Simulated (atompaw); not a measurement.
# Building the PAW (atompaw) potential for Ra (Z = 88) (LDA (PW92), scalar-relativistic).

* Element: radium (Ra)
* Generator: atompaw 4.2.0.5
* Type: PAW
* Functional: LDA (PW92)
* Relativity: scalar-relativistic
* Frozen core: [Xe] 4f14 5d10
* Valence charge: 10
* Reference configuration: 6s2 6p6 6d0 7s2 7p0
* Partial waves: 6s (bound): rc 2.50 bohr; 7s (bound): rc 2.45 bohr; 6p (bound): rc 2.45 bohr; 7p (bound, empty): rc 3.00 bohr; 6d (bound, empty): rc 3.00 bohr; 6d channel at 2.3 Ry: rc 3.00 bohr
* Local potential: vpsmatchnc scheme with l = 3 at 0 Ry, radius 2.00 bohr
* Core correction: smooth core density matched at 2.20 bohr
* Augmentation charge: gaussian compensation charge, radius 2.50 bohr; PAW radius 3.00 bohr; waves and projectors: custom rrkj vanderbiltortho

All-electron outer shells of the reference configuration (LDA (PW92), scalar-relativistic, ld1.x):

| shell | level (eV) | outermost node (bohr) | outermost maximum (bohr) |
| --- | --- | --- | --- |
| 5p | -159.61 | 0.43 | 0.77 |
| 5d | -69.26 | 0.46 | 0.88 |
| 6s | -35.19 | 0.86 | 1.51 |
| 6p | -16.70 | 0.98 | 1.84 |
| 7s | -3.42 | 1.99 | 4.00 |
| 6d | -1.43 | 1.22 | 3.03 |
| 7p | -1.06 | 2.56 | 5.74 |

(1) Does this generation succeed?

Results:

(1) No. atompaw 4.2.0.5 stopped with "atompaw: The overlap operator has at least one negative eigenvalue!": the overlap operator built from these waves and projectors is not positive definite.

Run time: the atompaw run behind this lasted 14 s of wall time on one thread (processor not recorded).
